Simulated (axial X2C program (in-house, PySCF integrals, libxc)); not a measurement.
**Which molecule has these constants?**

All values come from calculations with an in-house relativistic program for diatomic molecules, spin-free (one-electron X2C) or two-component (2c: spin–orbit coupling with atomic mean-field Coulomb and Gaunt terms, which also bring small scalar terms), in Dyall basis sets with cores contracted in-house; open shells are unrestricted.

A two-component PBE0 calculation in a Dyall 3-zeta basis gave Re = 3.010 Å, ωe = 224.5 cm⁻¹, dipole magnitude 5.75 D, Ω = 3/2.

Task: Which molecule is it?
A. BaAl
B. CsAl
C. AlPb
D. AlAt
E. AlHg

Result: A. The others have AlAt 2.668 Å and 275.7 cm⁻¹ (Ω = 0); AlPb 2.694 Å and 232.1 cm⁻¹ (Ω = 3/2); CsAl 3.625 Å and 122.4 cm⁻¹ (Ω = 2); AlHg 2.690 Å and 167.7 cm⁻¹ (Ω = 1/2).

Each entry is the lowest single determinant of a limited PBE0 search at one distance. De goes to single-determinant-based atoms at the same level (for ions the charge split of lowest energy) and is withheld (n/a) where an atom does not fit its ground term or J level. Main or longest-lived isotopes. One determinant is a doubtful description, or other states lie close, for BaAl, AlPb, CsAl, AlHg; these need not be ground states, and all values refer to the states named. Some open-shell Ω = 0 determinants are out of reach, so the Ω given for CsAl need not be the lowest component. With several unpaired electrons the Ω given is that of one determinant, not necessarily of the lowest component. Some light 2c atoms are not at their ground J level, so De misses part of their lowering (0.04 eV or less). The functionals have no current term, which raises determinants with orbital currents. Where the atoms have a lower orbital projection than the molecule, De at mean-field level may be about a tenth of an eV too small.

Run times: 5 timed runs behind this (inputs of 2 atoms) took 4.5 to 14 s of wall time each (median 12 s), on one thread of Arm Neoverse V1 or Arm Neoverse V2 (where recorded). Some hosts were shared, so the times are rough.
